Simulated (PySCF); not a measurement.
CH, charge +1, singlet, geometry from GFN2-xTB (a state made from the parent by changing its charge). Base run: PBE0/6-31G*, TDDFT (PySCF).

The PySCF input:
```python
from pyscf import gto, scf, dft, tdscf

mol = gto.Mole()
mol.atom = '''
    C    -0.00000000   -0.00000000   -0.17147693
    H     0.00000000    0.00000000    1.02886157
'''
mol.basis = '6-31g*'
mol.charge = 1
mol.verbose = 4
mol.build()

mf = dft.RKS(mol)
mf.xc = 'pbe0'
mf.kernel()
td = mf.TDDFT()
td.nstates = 5
td.kernel()
td.analyze()
```

The base run was repeated with changes; each row names its change, and settings that it needs were set with it.

```json
[
 {"change": "base", "first excitation (eV)": "2.70", "oscillator strength of the first": "0.005", "second (eV)": "2.70"},
 {"change": "functional = m062x", "first excitation (eV)": "1.99", "oscillator strength of the first": "0.003", "second (eV)": "1.99"},
 {"change": "nstates = 10", "first excitation (eV)": "2.70", "oscillator strength of the first": "0.005", "second (eV)": "2.70"},
 {"change": "conv_tol = 1e-3", "first excitation (eV)": "2.70", "oscillator strength of the first": "0.005", "second (eV)": "2.70"},
 {"change": "nstates = 15", "first excitation (eV)": "2.70", "oscillator strength of the first": "0.005", "second (eV)": "2.70"},
 {"change": "functional = wb97x", "first excitation (eV)": "[?]", "oscillator strength of the first": "0.006", "second (eV)": "[?]"},
 {"change": "functional = b3lyp", "first excitation (eV)": "[?]", "oscillator strength of the first": "0.006", "second (eV)": "[?]"},
 {"change": "response = Tamm-Dancoff", "first excitation (eV)": "[?]", "oscillator strength of the first": "[?]", "second (eV)": "[?]"},
 {"change": "nstates = 2", "first excitation (eV)": "2.70", "oscillator strength of the first": "0.005", "second (eV)": "2.70"},
 {"change": "functional = hf", "first excitation (eV)": "2.54", "oscillator strength of the first": "0.006", "second (eV)": "2.54"},
 {"change": "functional = lc_wpbe", "first excitation (eV)": "2.60", "oscillator strength of the first": "0.005", "second (eV)": "2.60"}
]
```

**Question.** Complete the blanks.

**Answer.** 
- functional = wb97x, first excitation (eV): 2.82
- functional = wb97x, second (eV): 2.82
- functional = b3lyp, first excitation (eV): 2.77
- functional = b3lyp, second (eV): 2.77
- response = Tamm-Dancoff, first excitation (eV): 2.92
- response = Tamm-Dancoff, oscillator strength of the first: 0.010
- response = Tamm-Dancoff, second (eV): 2.92

An iterative solver can miss low states, so a row lists the states that it found.
